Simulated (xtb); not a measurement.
C4H10OSi, SMILES CC1([SiH2]O)CC1. All values are semi-empirical tight-binding results from xtb (GFN2-xTB unless named), good for trends rather than for accurate numbers. Geometry: GFN2-xTB. The structure was generated by enumeration, and PubChem lists no compound with its InChIKey, so it may never have been made. One conformer was computed; it need not be the lowest.

```yaml
orbital_gap: 5.97 eV
dipole_moment: 1.43 D
zero_point_energy: 80.5 kcal/mol
G − E(el) at 298.15 K (modified RRHO): 60.2 kcal/mol
static polarisability (D4 model): 78.8 bohr³
solvation energy, GFN2-xTB/ALPB(water): -3.8 kcal/mol
solvation energy, GFN2-xTB/ALPB(hexane): -3.9 kcal/mol
```
